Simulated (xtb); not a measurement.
C3H3 (SMILES [C]#CC), doublet, from a rough starting geometry.

Here is a job for xtb.
```
$ xtb mol.xyz --gfn 2 --uhf 1 --opt vtight --json

# file mol.xyz
6

C      0.03798774    -0.02383483     0.93628809
C     -0.00125035    -0.02166270     2.19039694
C     -0.07474719     0.00917291    -0.45185181
H      0.03403095     1.00116737    -0.88281818
H      0.88462436    -0.58045823    -0.86284494
H     -0.91438470    -0.47122181    -0.88129131
```

Q: Estimate the total energy at the end of the optimisation that GFN2-xTB run with xtb returns for this input.

A: -7.7546 Eh

Q: Give the dipole moment at the level GFN2-xTB.

A: 1.79 D
